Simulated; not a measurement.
Cu(acac)(CNMe) (C₇H₁₀CuNO₂), relaxed as a singlet with RKS r2SCAN-D4/def2-SVP, starting from the GFN2-xTB geometry. Force threshold 0.03 eV/Å.

The relaxation made no stability test and no search for a lower SCF solution.

Start:

```xyz
21

Cu    0.294   -0.685   -0.590
O     0.030    1.186   -0.851
C    -0.362    1.968    0.064
C    -0.516    3.418   -0.333
C    -0.657    1.610    1.382
C    -0.561    0.314    1.894
C    -0.920    0.091    3.345
O    -0.200   -0.717    1.253
H    -0.860    4.029    0.495
H     0.441    3.794   -0.691
H    -1.224    3.489   -1.157
H    -0.983    2.390    2.051
H    -1.187    1.018    3.842
H    -0.075   -0.368    3.856
H    -1.754   -0.606    3.403
C     0.819   -1.976   -1.698
N     1.157   -2.823   -2.425
C     1.561   -3.835   -3.289
H     1.637   -4.777   -2.743
H     2.533   -3.581   -3.716
H     0.829   -3.938   -4.092
```

```tsv
step	energy (eV)	largest force component (eV/Å)	SCF passes
1	-57624.8306	1.244	24
2	-57624.9036	0.304	23
3	-57624.9137	0.085	23
4	-57624.9143	0.020	24
```

Force components are those of the run's own axes.

End:

```xyz
21

Cu    0.295   -0.699   -0.601
O     0.019    1.214   -0.845
C    -0.371    2.002    0.072
C    -0.519    3.448   -0.338
C    -0.666    1.635    1.404
C    -0.573    0.326    1.926
C    -0.928    0.090    3.375
O    -0.212   -0.707    1.279
H    -0.863    4.097    0.479
H     0.448    3.816   -0.715
H    -1.228    3.512   -1.179
H    -0.992    2.426    2.083
H    -1.208    1.008    3.908
H    -0.072   -0.383    3.883
H    -1.760   -0.631    3.428
C     0.822   -1.992   -1.712
N     1.166   -2.848   -2.447
C     1.577   -3.871   -3.319
H     1.659   -4.829   -2.782
H     2.557   -3.627   -3.758
H     0.849   -3.988   -4.138
```

By distances, no bond broke or formed. The bond that changes most is Cu1–O8, from 1.91 to 1.95 Å (atoms count from 1).

No frequencies were taken in this run, so the end may be a saddle point.

Run time 16 s (4 threads of Intel Xeon on a shared host).
